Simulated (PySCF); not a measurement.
Match the calculated data to a structure.

All candidates are C4H11FO2Si.

| technique | computed result |
| --- | --- |
| Rotational structure | rotational constants A, B, C: 2.606, 0.875, 0.745 GHz [GFN2-xTB] |
| Dipole | 0.56 D [PBE0/pcSseg-1] |
| 1H NMR | chemical shifts (computed TMS as zero) by class: 5.47 (1 H), 5.15 (1 H), 4.91 (1 H), 4.89 (3 H), 4.71 (1 H), 4.70 (1 H), 1.09 (3 H) ppm [GIAO PBE0/pcSseg-1] |
| 13C NMR | chemical shifts (computed TMS as zero) by class: 96.0 (1 C), 92.1 (1 C), 72.2 (1 C), 18.7 (1 C) ppm [GIAO PBE0/pcSseg-1] |
| NMR, other nuclei | isotropic shieldings of nuclei other than C and H, by class: 225 (1 O), 296 (1 O), 411 (1 F), 392 (1 Si) ppm [GIAO PBE0/pcSseg-1] |

The electronic properties come from PySCF, for the isolated species, density fitting. Levels stand in brackets. Geometry: GFN2-xTB, one conformer, isolated molecule. NMR values are class means; diastereotopic atoms form classes of their own.

Task: Which candidate is it?
A. `CO[Si](C)(CF)OC`
B. `CC[Si](F)(OC)OC`
C. `C[C@H](CF)OCO[SiH3]`

Result: C. It is `C[C@H](CF)OCO[SiH3]`. Numbering: `[CH3:1][C@H:2]([CH2:3][F:4])[O:5][CH2:6][O:7][SiH3:8]`. Its formula, C4H11FO2Si, gives 0 degrees of unsaturation, so no ring and no π bond. 4 carbons fall into 4 classes; from least to most shielded: sp3 C–F carbon [C3] (96.0 ppm), sp3 carbon bearing two oxygens [C6] (92.1 ppm), sp3 carbon bound to oxygen [C2] (72.2 ppm), methyl carbon [C1] (18.7 ppm). Hydrogen classes from least to most shielded: 1 H on an sp3 carbon bearing two oxygens, C6 (5.47 ppm), 1 H on an sp3 carbon bearing two oxygens, C6 (5.15 ppm), 1 H on an sp3 C–F carbon, C3 (4.91 ppm), 3 H on an oxygen-bound silicon, Si8 (4.89 ppm), 1 H on an sp3 C–F carbon, C3 (4.71 ppm), 1 H on an sp3 carbon bound to oxygen, C2 (4.70 ppm), 3 H on a methyl carbon, C1 (1.09 ppm, a mean of values up to 0.5 ppm apart in this geometry). The other shieldings belong to: 225 ppm, ether oxygen [O5]; 296 ppm, silyl ether oxygen [O7]; 411 ppm, alkyl fluorine [F4]; 392 ppm, oxygen-bound silicon [Si8]. The optimised geometry has point group C1 and is an asymmetric top.

The others, at the same levels:
- `CO[Si](C)(CF)OC` fails: it has 3 carbon classes against 4; its computed 13C shifts are 82.9 (1 C), 52.5 (2 C), -5.9 (1 C) ppm, 1H shifts are 4.65 (2 H), 3.85 (6 H), 0.21 (3 H) ppm and rotational constant A is 1.945 GHz (against 2.606 GHz).
- `CC[Si](F)(OC)OC` fails: it has 3 carbon classes against 4; its computed 13C shifts are 52.9 (2 C), 8.7 (1 C), 6.5 (1 C) ppm, 1H shifts are 3.92 (6 H), 0.97 (3 H), 0.59 (2 H) ppm and rotational constant A is 1.635 GHz (against 2.606 GHz).

Each candidate is one conformer, not necessarily the lowest. The conformers computed, where there is a choice (atom-mapped SMILES and torsion angles):
- `[CH3:1][C@H:2]([CH2:3][F:4])[O:5][CH2:6][O:7][SiH3:8]`: C1–C2–C3–F4 159°, C1–C2–O5–C6 -159°, C2–O5–C6–O7 64°, O5–C6–O7–Si8 -176°
- `[CH3:1][O:2][Si:3]([CH3:4])([CH2:5][F:6])[O:7][CH3:8]`: C1–O2–Si3–C4 -58°, O2–Si3–C5–F6 -61°, O2–Si3–O7–C8 59°
- `[CH3:1][CH2:2][Si:3]([F:4])([O:5][CH3:6])[O:7][CH3:8]`: C1–C2–Si3–F4 177°, C2–Si3–O5–C6 62°, C2–Si3–O7–C8 178°

Run times: 3 timed runs behind this (PBE0/pcSseg-1 NMR shielding; inputs of 19 atoms) needed 39 to 59 s of wall time each, on one thread of Arm Neoverse N1 or Arm Neoverse V1. The hosts were shared, so the times are rough.
